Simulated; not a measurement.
Os4+, 72 electrons, occupied as [Xe] 4f14 5d4 (the NIST ground configuration). All-electron calculation, scalar-relativistic Kohn-Sham, PBEsol, spin-unpolarised, spherical densities, point nucleus. Program: a radial shooting solver on a logarithmic mesh with Libxc functionals.

Local quantities along the radius. ELF = 1/(1 + alpha^2) is the electron localisation function; alpha = (tau - tau_W)/tau_unif compares the Pauli kinetic energy density with that of the uniform gas; -r V(r) is the screened charge that the Kohn-Sham potential presents (atomic units); s = |grad rho|/(2 (3 pi^2)^(1/3) rho^(4/3)) is the reduced gradient; 4 pi r^2 rho is in e/bohr. tau is taken from the large components.

r (bohr),ELF,alpha,-r V(r),s,4 pi r^2 rho
0.001547,0.999,0.02597,75.29,0.7327,16.56
0.002064,0.999,0.02945,75.04,0.6632,24.69
0.002731,0.999,0.03484,74.71,0.6189,35.50
0.003642,0.998,0.04392,74.27,0.5945,49.82
0.004819,0.997,0.05911,73.72,0.5901,66.28
0.006428,0.992,0.08802,72.97,0.6052,83.76
0.008505,0.980,0.1447,72.04,0.6393,97.70
0.01134,0.930,0.2734,70.83,0.6897,104.4
0.01501,0.762,0.5587,69.34,0.7280,101.6
0.02002,0.453,1.100,67.43,0.6736,94.16
0.02649,0.333,1.416,65.14,0.4632,94.72
0.03533,0.499,1.001,62.31,0.2895,112.8
0.04674,0.713,0.6340,59.01,0.3168,136.1
0.06234,0.702,0.6519,55.01,0.4377,137.5
0.08249,0.434,1.141,50.51,0.4656,115.7
0.11,0.390,1.251,45.34,0.2512,111.8
0.1456,0.670,0.7020,39.91,0.2530,129.1
0.1942,0.654,0.7279,34.01,0.4591,109.4
0.2569,0.285,1.584,28.13,0.4223,71.38
0.3426,0.520,0.9600,22.27,0.1569,76.01
0.4533,0.714,0.6329,16.98,0.3356,76.95
0.6046,0.507,0.9853,12.57,0.5587,45.34
0.8,0.339,1.398,9.425,0.5200,24.03
1.067,0.571,0.8667,7.229,0.5068,16.14
1.412,0.578,0.8539,5.850,0.7887,8.887
1.883,0.274,1.628,5.035,1.349,3.085
2.491,0.059,4.004,4.585,2.530,0.7076
3.323,0.006,13.45,4.394,6.109,0.08609
4.397,0.000,78.27,4.200,20.36,0.004479

On this mesh the ELF has minima near r = 0.026, 0.095, 0.26, 0.80 bohr, which separate the shells, and maxima near 0.054 (0.74), 0.17 (0.72), 0.45 (0.71), 1.2 (0.62).

The run behind this took 0.16 s (wall time) on one thread (processor not recorded).
